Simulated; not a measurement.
Two members of one family (Series MgMeX), computed with an electronic-structure code in the gas phase. The two geometries come from different levels. Binding counts from free atoms in the multiplicity of their measured ground term, without zero-point energy. The structures are stationary points that may keep the symmetry of their start.

First: MgMe(CCH) (singlet, charge 0, PBE-D4/def2-TZVP geometry).

```tsv
atom	x (Å)	y (Å)	z (Å)
Mg1	-0.009	0.004	0.000
C2	-1.470	1.351	0.628
H3	-1.413	1.537	1.713
H4	-2.485	0.983	0.414
H5	-1.365	2.327	0.127
C6	1.421	-1.308	-0.611
C7	2.283	-2.101	-0.976
H8	3.038	-2.793	-1.295
```

| level | HOMO (eV) | LUMO (eV) | gap (eV) | binding per atom (eV) |
| --- | --- | --- | --- | --- |
| PBE-D4/def2-SVP | -6.03 | -1.02 | 5.00 | 3.98 |
| BLYP-D4/def2-TZVP | -5.97 | -1.21 | 4.76 | 3.86 |
| B97M-V/def2-TZVP | -6.35 | -1.22 | 5.12 | 3.87 |
| PBE0-D4/def2-SVP | -7.26 | -0.38 | 6.88 | 3.91 |
| ωB97X-V/def2-TZVP | -9.67 | 0.96 | 10.63 | 3.86 |

Second: MgMe(vinyl) (singlet, charge 0, PBE-D4/def2-SVP geometry).

Cartesian coordinates in Å:
```
Mg 0.2089 0.0088 0.5185
C 1.0734 -1.2981 1.9244
H 1.9454 -1.8439 1.5049
H 0.3535 -2.0658 2.2797
H 1.4348 -0.7536 2.8239
C -0.6537 1.2983 -0.8969
C -1.0616 0.8825 -2.1199
H -0.8143 2.3801 -0.7042
H -0.9682 -0.1676 -2.4600
H -1.5182 1.5593 -2.8704
```

Question: Estimate the same table for the second.

Answer: 
| level | HOMO (eV) | LUMO (eV) | gap (eV) | binding per atom (eV) |
| --- | --- | --- | --- | --- |
| PBE-D4/def2-SVP | -5.41 | -1.13 | 4.28 | 3.79 |
| BLYP-D4/def2-TZVP | -5.34 | -1.18 | 4.16 | 3.68 |
| B97M-V/def2-TZVP | -5.75 | -1.23 | 4.53 | 3.69 |
| PBE0-D4/def2-SVP | -6.64 | -0.39 | 6.25 | 3.74 |
| ωB97X-V/def2-TZVP | -8.98 | 0.96 | 9.94 | 3.69 |

Timing: 14 timed runs behind this (inputs of 8 to 10 atoms) took 0.5 to 4.4 s of wall time each (median 1.5 s), on 4 threads of Arm Neoverse V1. Of these: PBE-D4/def2-SVP single point (2 runs, 8 to 10 atoms), 0.5 to 0.6 s each; BLYP-D4/def2-TZVP single point (2 runs, 8 to 10 atoms), 0.95 to 1.1 s each; PBE-D4/def2-SVP relaxation (10 atoms), 3.5 s; B97M-V/def2-TZVP single point (2 runs, 8 to 10 atoms), 3.6 to 4.4 s each. Each time covers all that its run computed. The hosts were shared, so the times are rough. The program was a development build.
